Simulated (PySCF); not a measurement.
Several orderings of computed values.

All species are isolated and taken at one optimised geometry, non-relativistic unless stated. Electronic properties by PySCF.

The conformers computed, where there is a choice (atom-mapped SMILES and torsion angles):
- `[CH2:1]=[CH:2][C:3]1=[C:4]([CH3:5])[P:6]1[N:7]([CH3:8])[CH2:9][CH3:10]`: C1–C2–C3–C4 179°, C4–P6–N7–C8 84°, P6–N7–C9–C10 -82°
- `[CH3:1]/[C:2](=[P:3]\[CH2:4][CH2:5][C:6]#[N:7])[CH:8]([CH3:9])[CH3:10]`: C2–P3–C4–C5 180°, P3–C4–C5–C6 -179°, C1–C2–C8–C9 61°
- `[CH3:1][CH2:2][CH2:3][c:4]1[cH:5][cH:6][c:7]([F:8])[cH:9][cH:10]1`: C1–C2–C3–C4 180°, C2–C3–C4–C5 89°
- `[CH3:1][C@H:2]([F:3])[CH2:4][c:5]1[cH:6][cH:7][cH:8][cH:9][cH:10]1`: C1–C2–C4–C5 -69°, C2–C4–C5–C6 103°
- `[CH2:1]=[CH:2][c:3]1[cH:4][s:5][cH+:6][s:7]1`: C1–C2–C3–C4 180°
- `[O:1]=[P:2]([OH:3])([OH:4])[c:5]1[cH:6][cH:7][cH:8][c:9]([F:10])[cH:11]1`: O1–P2–C5–C6 0°, H–O3–P2–O1 -1°, H–O4–P2–O1 0°
- `[CH3:1][O:2][SiH:3][CH:4]=[O:5]`: C1–O2–Si3–C4 -3°, O2–Si3–C4–O5 1°
- `[CH3:1][CH2:2][C@H:3]([F:4])[c:5]1[cH:6][cH:7][cH:8][cH:9][cH:10]1`: C1–C2–C3–F4 66°, C2–C3–C5–C6 -75°

The conformers of `CC(=O)P1CCSCC1`, `C=CC[Si](O)(O)CC` and `C1=CP(N2CCCC2)CC1` aren't listed.

(1) Rank by HOMO–LUMO gap, lowest first (PBE0/pcSseg-1 at GFN2-xTB geometries).
A. `C=CC1=C(C)P1N(C)CC`
B. `C=CC[Si](O)(O)CC`
C. `CCCc1ccc(F)cc1`
D. `C[C@H](F)CC1=CC=CC=C1`
E. `CC(=O)P1CCSCC1`
F. `C/C(=P\CCC#N)C(C)C`

(2) By how much do the two ends of that ranking differ?

(3) Rank by HOMO energy, lowest first (PBE0/pcSseg-1 at GFN2-xTB geometries).
A. `C=Cc1cs[cH+]s1`
B. `C1CCCN1P1C=CCC1`
C. `CC(=O)P1CCSCC1`
D. `CCCc1ccc(F)cc1`

(4) Give the two extremes of that set in hartree.

(5) Rank by dipole moment, lowest first (PBE0/pcSseg-1 at GFN2-xTB geometries).
A. `C=CC1=C(C)P1N(C)CC`
B. `O=P(O)(O)c1cccc(F)c1`
C. `C[C@H](F)Cc1ccccc1`
D. `C/C(=P\CCC#N)C(C)C`
E. `CCCc1ccc(F)cc1`

(6) Give the two extremes of that set in atomic units.

(7) Rank by smallest rotational constant, lowest first (GFN2-xTB).
A. `C[C@H](F)Cc1ccccc1`
B. `CC[C@H](F)c1ccccc1`
C. `CO[SiH]C=O` [radical]
D. `C=CC1=C(C)P1N(C)CC`
E. `CCCc1ccc(F)cc1`

## Answers

(1) A (4.64 eV), F (5.43 eV), E (5.62 eV), C (6.49 eV), D (6.89 eV), B (7.39 eV).

(2) By 2.75 eV, between `C=CC[Si](O)(O)CC` and `C=CC1=C(C)P1N(C)CC`.

(3) A (-11.91 eV), D (-6.92 eV), C (-6.53 eV), B (-6.27 eV).

(4) `C=Cc1cs[cH+]s1`: -0.438 Eh; `C1=CP(N2CCCC2)CC1`: -0.231 Eh.

(5) B (0.71 D), A (1.39 D), C (1.82 D), E (2.03 D), D (4.39 D).

(6) `O=P(O)(O)c1cccc(F)c1`: 0.28 au; `C/C(=P\CCC#N)C(C)C`: 1.73 au.

(7) E (0.560 GHz), D (0.622 GHz), A (0.672 GHz), B (0.851 GHz), C (2.138 GHz).

Time and hardware: 11 timed runs behind this (inputs of 10 to 24 atoms) needed 18 s to 3.7 min of wall time each (median 48 s), on one thread of various AMD EPYC and Arm Neoverse processors (where recorded). Some hosts were shared, so the times are rough.
